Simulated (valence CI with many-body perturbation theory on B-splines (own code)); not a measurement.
**Sensitivity of CI+MBPT for Bi XIII**

Computed by configuration interaction combined with many-body perturbation theory (CI+MBPT): three valence electrons over a frozen Dirac-Fock core [Xe] 4f14, radial functions for each j: 6 s, 6 p, 5 d, 5 f, 1 g, with the one-electron correlation potential Σ1, the two-electron term Σ2, the three-electron term Σ3, Breit, model QED; selected CI, second order for the rest, scaled by the run's own slope (own B-spline code, finite nucleus).

No measured levels were compared; by estimate terms of the open shell hold to 2 to 4 % of their energy, and close levels can change places. The list stops below the first excitations out of the core. Only levels of the ground parity were solved; by the run's estimate the other parity begins above the list, which can be wrong where configurations are misplaced.

The reference run has the lowest level (5d3/2^3) J=3/2 and an ionisation energy of 230.425 eV. Its largest variational space holds 3338 state functions.

Levels are named by their leading jj configuration (3d3/2^4 stands for four electrons in 3d with j = 3/2), which in mixed levels can hold well under half, so a name can repeat and another be missing. Letters in brackets count levels of one name in rising energy.

Changed runs:
A. averaging of valence orbitals over low configurations on → off
B. size limit of the variational space 10000 → 6000
C. orbitals per symmetry with explicit Σ2 and valence Breit (the others get mean screening factors) 5 → 1
D. Davidson iteration limit 60 → 2 (bad on purpose)

Excitation energies of the reference run in cm⁻¹, and shifts in cm⁻¹:

| Level | Reference | A | B | C | D |
| --- | --- | --- | --- | --- | --- |
| (5d3/2^2 5d5/2) J=5/2 [a] | 23919 | +36 | 0 | +21 | 0 |
| (5d3/2^2 5d5/2) J=3/2 | 33868 | -18 | 0 | -21 | 0 |
| (5d3/2^2 5d5/2) J=7/2 | 35248 | +18 | 0 | +48 | 0 |
| (5d3/2^2 5d5/2) J=9/2 | 38430 | +3.9 | 0 | +78 | 0 |
| (5d3/2^2 5d5/2) J=1/2 | 39420 | -25 | 0 | -40 | 0 |
| (5d3/2^2 5d5/2) J=5/2 [b] | 60314 | -30 | 0 | -3.7 | 0 |
| (5d3/2 5d5/2^2) J=7/2 [a] | 61843 | +15 | 0 | +114 | 0 |
| (5d3/2 5d5/2^2) J=9/2 | 65595 | +26 | 0 | +102 | 0 |
| (5d3/2 5d5/2^2) J=3/2 [a] | 72230 | -16 | 0 | +88 | 0 |
| (5d3/2 5d5/2^2) J=1/2 | 75331 | -46 | 0 | +49 | 0 |
| (5d3/2 5d5/2^2) J=11/2 | 78780 | -2.5 | 0 | +148 | 0 |
| (5d3/2 5d5/2^2) J=5/2 [a] | 82635 | -51 | 0 | +55 | 0 |
| Ionisation energy (eV) | 230.425 | +0.008 | 0 | +0.059 | 0 |

No effect on these energies: B.

Run D: The Davidson iterations stopped at their limit.

Time and hardware: 5 timed runs behind this (1 unconverged or failed) lasted 29 to 41 s of wall time each (median 40 s), on one thread of Intel Xeon 6975P-C (Granite Rapids). The hosts were shared, so the times are rough.
